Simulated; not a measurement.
Gas-phase electronic energies from the program, PBE0-D4/def2-TZVP geometries. CCSD(T)/CBS is the MP2 limit (def2-TZVPP, def2-QZVPP) plus CCSD(T) − MP2 in def2-TZVPP, frozen cores. Functionals use def2-TZVPP. def2 core potentials past Kr. For Sn outer-core shells are correlated without core-valence functions, which leaves a few kJ/mol of doubt a bond. One conformer a species, not always the lowest.

Consider the substitution at a C–Sn bond: `[CH3][SnH2][SiH3]` + `[OH][Sn][SH]` → `C[S][Sn][OH]` + `[SiH3][SnH3]`.

```json
{"level": "r2SCAN-D4", "ΔE (kcal/mol)": "8.9"}
{"level": "r2SCAN0", "ΔE (kcal/mol)": "9.1"}
{"level": "CCSD(T)/def2-TZVPP", "ΔE (kcal/mol)": "10.1"}
{"level": "CCSD/CBS(def2)", "ΔE (kcal/mol)": "10.9"}
```

What does CCSD(T)/CBS give? (An estimate is asked.)

The program gave: +10.6 kcal/mol. The listed levels differ from it by -1.7, -1.5, -0.5, 0.3 kcal/mol.

Largest T1 diagnostic among the species: 0.017.

The D4 term adds −0.7 kcal/mol with B3LYP and −0.3 kcal/mol with PBE0; it sums over pairs of atoms, weighted by their polarisabilities, and B3LYP, whose exchange is more repulsive, gets the larger term. At CCSD(T), def2-SVP lies −2.5 kcal/mol from the extrapolated value and def2-TZVPP −0.5 kcal/mol. Leaving LDA and LC-ωPBE aside and taking each functional with its dispersion term where it has one, the values, not all of them listed here, spread over 2.0 kcal/mol, from revPBE-D4 to B2PLYP. LDA lies −1.7 kcal/mol from PBE without D4.

B3LYP here is the variant with VWN-RPA as its local correlation; programs differ in this.

CCSD(T)/CBS has its own doubt, a few kJ/mol and more with outer-core shells, so smaller differences from it don't rank the levels.

Wall times of runs on species here (5 to 11 atoms): revPBE-D4/def2-TZVPP single point (4 runs), 0.9 to 2.8 s each; PBE0-D4/def2-TZVPP single point (4 runs), 1.3 to 4 s each; MP2/def2-QZVPP single point (4 runs), 4.8 to 20 s each; PBE0-D4/def2-TZVP vibrational analysis (4 runs), 30 s to 2.1 min each. They ran on 2 to 4 threads of Arm Neoverse V1 or Intel Xeon Platinum 8259CL (where recorded). Some hosts were shared with other jobs. The program was a development build.
